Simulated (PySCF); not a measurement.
C4H9NO2.
Cartesian coordinates in Å at the GFN2-xTB level; atoms count from 1:
```xyz
16
C4H9NO2 angstrom
C      2.4463    0.2374   -0.1978
N      1.0550   -0.0934   -0.3676
C      0.3641   -0.8602    0.4950
O      0.8233   -1.3446    1.5072
C     -1.0867   -1.0914    0.0524
O     -1.6033   -0.0547   -0.7511
C     -1.9642    1.0909   -0.0138
H      2.7835   -0.2335    0.7247
H      2.5819    1.3186   -0.1239
H      3.0372   -0.1408   -1.0344
H      0.5674    0.2501   -1.1826
H     -1.7050   -1.2591    0.9430
H     -1.1106   -1.9970   -0.5616
H     -1.1105    1.5048    0.5340
H     -2.7624    0.8605    0.7007
H     -2.3238    1.8216   -0.7356
```

The closed-shell SCF was solved with PySCF and density fitting under several settings on one GFN2-xTB geometry (grid level 2 and gas phase unless stated).

| settings | basis functions | SCF cycles | E (Eh) | HOMO (eV) | LUMO (eV) | dipole (D) |
| --- | --- | --- | --- | --- | --- | --- |
| PBE0/pcSseg-1 | 164 | 14 | -362.5925 | -7.03 | 0.80 | 3.06 |
| PBE0/def2-SVPD | 218 | 14 | -362.3905 | -7.16 | 0.40 | 3.15 |

Estimate the rows for these settings: (1) BP86/6-31++G**, IEF-PCM methanol; (2) B97-2/6-31G-J, level shift 0.3 Eh.

```
                         settings  basis functions  SCF cycles     E (Eh)  HOMO (eV)  LUMO (eV)  dipole (D)
 BP86/6-31++G**, IEF-PCM methanol              180          15  -363.0687      -5.77      -0.61        4.20
B97-2/6-31G-J, level shift 0.3 Eh              120          13  -362.8560      -6.59       0.80        2.99
```

Over all rows, what range does the HOMO–LUMO gap span?

From 5.16 eV (BP86/6-31++G**, IEF-PCM methanol) to 7.83 eV (PBE0/pcSseg-1). The functional of the narrowest has no exact exchange, that of the widest 25 % exact exchange.

And the dipole moment?

From 2.99 D (B97-2/6-31G-J, level shift 0.3 Eh) to 4.20 D (BP86/6-31++G**, IEF-PCM methanol); the largest is 1.40 times the smallest, and the median is 3.10 D.

Compare two rows with the functional PBE0: PBE0/pcSseg-1 and PBE0/def2-SVPD. Which energy is lower, and by how much?

PBE0/pcSseg-1 (164 functions) lies 0.2020 Eh or 127 kcal/mol below PBE0/def2-SVPD (218 functions). The smaller set gives the lower energy; the two sets aren't nested, so the variational bound doesn't order them by size.

Whole jobs, the steps after the SCF included, on one thread of an Arm Neoverse V1, shared host:

```tsv
settings	work after the SCF	wall time	peak memory
PBE0/pcSseg-1	shieldings, charges and field gradients	18 s	0.71 GiB
PBE0/def2-SVPD	6 singlets by full TDDFT, 2 Tamm–Dancoff triplets, polarisability	31 s	0.88 GiB
BP86/6-31++G**, IEF-PCM methanol	3 singlets by full TDDFT, 2 Tamm–Dancoff triplets, polarisability	18 s	0.64 GiB
B97-2/6-31G-J, level shift 0.3 Eh	shieldings, charges and field gradients	14 s	0.62 GiB
```

Cycle counts include a coarse-grid stage where the run had one. All basis functions are spherical, in the Pople sets too. Geometry: GFN2-xTB, one conformer.
